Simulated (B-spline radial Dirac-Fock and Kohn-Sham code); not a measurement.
Binding energies of Fm⁹⁶⁺

System: Fm⁹⁶⁺, [He] 2s2; nuclear rms radius 5.8852 fm (A = 257).

Input file task.json (cfg lists n, l and occupation; rrms is the nuclear radius in fm):

```json
{"items": [{
  "Z": 100,
  "q": 96,
  "cfg": [[1, 0, 2], [2, 0, 2]],
  "A": 257,
  "rrms": 5.8852,
  "do": ["binding"]
}]}
```

Command: `python xray_run.py task.json out`

The computed values come from a B-spline atomic structure program: Dirac-Fock energy differences between relaxed states, corrected for Breit and QED terms. Correlation energy is missing from these numbers. Energies are counted from the vacuum level.

All terms are in eV, carry their sign (relaxation lowers the binding energy) and add up to the binding energy; ⟨r⟩ is the mean radius of the orbital in the initial state.

```tsv
subshell	−ε (Koopmans)	relaxation	Breit	self-energy	vacuum polarisation	binding energy	⟨r⟩ (bohr)
K	157521.8	-8.11	-486.03	-490.99	139.49	156676.1	0.012
L1	40076.6	-0.49	-58.93	-92.10	25.48	39950.6	0.048
```

For the deepest level, K (1s), the Breit terms make up -0.310 % of the binding energy, QED -0.224 % and orbital relaxation -0.005 %.

Going to the tabulated ground configuration of the next ion removes an electron from L1 (2s), computed at 39950.6 eV. NIST lists 40000 ± 400 eV as the ionisation energy of this species (theoretical), +49.43 eV from the computed value, within the stated uncertainty.
